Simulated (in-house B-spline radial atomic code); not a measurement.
## Binding energies in Md²⁺

NIST's tabulated ground configuration is [Rn] 5f13; each binding energy is the energy of the ion with one electron taken from that subshell, relaxed, less that of the parent. Computed with a B-spline radial code for spherical atoms: Dirac-Hartree-Fock, average of configuration, Fermi nucleus of rms radius 5.89206 fm. Energies include first-order Breit, QED and recoil terms.

```tsv
subshell	X-ray name	binding energy (eV)	-ε (eV)	relaxation (eV)
1s	K	145542	146686.2	116.7
2s	L1	28416.9	28638.6	70.8
2p1/2	L2	27457.9	27688.6	77.4
2p3/2	L3	21375.2	21524.4	69.1
3p1/2	M2	7028.6	7105.1	43.8
3p3/2	M3	5582.2	5637.8	39.2
3d3/2	M4	4911.3	4966.6	43.3
3d5/2	M5	4638.5	4688.8	41.9
4s	N1	2049.6	2079.8	21.6
4p1/2	N2	1845.9	1875.9	21.9
4p3/2	N3	1448.3	1471.3	19.4
4d3/2	N4	1129.5	1151.6	20.0
4d5/2	N5	1059.3	1079.7	19.3
5s	O1	494.9	507.1	10.0
5p1/2	O2	409.1	420.6	9.6
5p3/2	O3	307.3	316.1	8.0
5d3/2	O4	180.3	187.7	7.0
5d5/2	O5	165.1	171.7	6.5
6s	P1	85.75	88.22	2.04
6p1/2	P2	58.03	60.04	1.70
6p3/2	P3	41.5	42.57	0.99
5f	-	24.12	27.70	3.71
```

Relaxation = -ε minus the binding energy without Breit, QED and recoil terms.

Emission lines follow as differences of binding energies, with λ = 12398.42 eV·Å / E:

```tsv
line	holes	energy (eV)	wavelength (Å)
K-L3	1s → 2p3/2	124166.4	0.099853
K-L2	1s → 2p1/2	118083.7	0.105
K-M3	1s → 3p3/2	139959.4	0.088586
L3-M5	2p3/2 → 3d5/2	16736.7	0.74079
L2-M4	2p1/2 → 3d3/2	22546.6	0.5499
L1-M3	2s → 3p3/2	22834.7	0.54296
L2-N4	2p1/2 → 4d3/2	26328.4	0.47091
```

What screening constant σ does Moseley's law, E = (3/4)·13.6057 eV·(Z - σ)², need for K-L3?

σ = -9.31.

Moseley's non-relativistic formula needs a falling, then negative, screening constant for heavy elements, because relativity binds the 1s electron more strongly than the formula allows.

What does it cost to remove both a 1s and a 3d3/2 electron?

150610 eV, which is 161.2 eV more than the two single binding energies together.

What does it cost to remove both a 3d5/2 and a 5d3/2 electron?

4842.4 eV, which is 23.5 eV more than the two single binding energies together.

What does it cost to remove both a 1s and a 4d5/2 electron?

146660 eV, which is 54.97 eV more than the two single binding energies together.

Cost: 39 timed runs behind this took 1.7 to 2.3 s of wall time each (median 1.9 s), on one thread (processor not recorded).
